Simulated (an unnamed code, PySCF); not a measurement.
C2H9AlOSi, triplet, at a GFN2-xTB geometry (such geometries of metal compounds can be far from the true shape) (a higher spin typed on purpose: for a closed-shell molecule this is an excited state). Base run: PySCF with CASSCF(4,5)/STO-3G.

Input for PySCF:
```python
from pyscf import gto, scf, mcscf
import numpy

mol = gto.M(
    atom='''
Al    0.20629825    1.00390381    0.65000201
C     1.96807123    1.67277781   -0.58763562
H     2.72890330    0.90114157   -0.53796361
H     2.31850799    2.60294744   -0.14890337
H     1.62908869    1.81995006   -1.60751723
C    -1.49828374    0.63208567    2.08420491
H    -1.31885910   -0.31461553    2.58235781
H    -2.41945872    0.60388015    1.51215124
H    -1.49403524    1.45867493    2.78916901
O    -0.08195616   -0.40462601   -0.26296784
Si   -0.35616450   -1.74204499   -1.13002240
H    -1.51553310   -2.41646551   -0.53966551
H     0.84211329   -2.57957762   -1.04653355
H    -0.62937682   -1.33022792   -2.50848043
''',
    basis='sto-3g',
    spin=2,
    verbose=4,
)

mf = scf.ROHF(mol)
mf.kernel()
mc = mcscf.CASSCF(mf, 5, 4)
mc.fix_spin_(ss=2.0)
mc.kernel()
occ = numpy.linalg.eigvalsh(mc.fcisolver.make_rdm1(mc.ci, mc.ncas, mc.nelecas))[::-1]
ss = mc.fcisolver.spin_square(mc.ci, mc.ncas, mc.nelecas)[0]
print('natural occupations', occ.round(4), ' <S^2>', round(ss, 4))
```

Programs used: unnamed code, PySCF; a row that names a program was run with it.

The base run was repeated with changes; each row names its change, and settings that it needs were set with it.

```csv
change,ΔE vs base (kcal/mol),natural occupations,<S^2> of the state
base,0.000,1.94 1.02 0.97 0.04 0.02,2.00
"code = unnamed; correction = SC-NEVPT2, all electrons",-124.4,-,-
code = unnamed,0.018,-,-
correction = SC-NEVPT2,-124.4,1.94 1.02 0.97 0.04 0.02,2.00
solver = newton,0.000,1.94 1.02 0.97 0.04 0.02,2.00
"active space = 4 electrons, 4 orbitals",?,?,2.00
"active space = 10 electrons, 8 orbitals",-14.18,2.00 1.99 1.97 1.96 1.03 0.99 0.05 0.02,2.00
"active space = 4 electrons, 6 orbitals",-2.54,1.94 1.02 0.97 0.04 0.02 0.01,2.00
orbitals = fixed (CASCI); correction = SC-NEVPT2,?,?,2.00
fix_spin_ = off,0.000,1.94 1.02 0.97 0.04 0.02,2.00
state_average = 2 states,?,-,-
```

Fill in the missing entries.


- active space = 4 electrons, 4 orbitals, ΔE vs base (kcal/mol): 4.17
- active space = 4 electrons, 4 orbitals, natural occupations: 1.95 1.03 0.97 0.05
- orbitals = fixed (CASCI); correction = SC-NEVPT2, ΔE vs base (kcal/mol): -121.6
- orbitals = fixed (CASCI); correction = SC-NEVPT2, natural occupations: 1.99 1.00 1.00 0.02 0.00
- state_average = 2 states, ΔE vs base (kcal/mol): 2.67

Active orbitals are taken around the Fermi level unless the row says otherwise; CASSCF can end in different local minima, and two programs can end on different orbitals. State-averaged rows give the lowest state.

Open shells are given as the SCF converged; they aren't shown to be the lowest states, and a large step between rows can be another state.
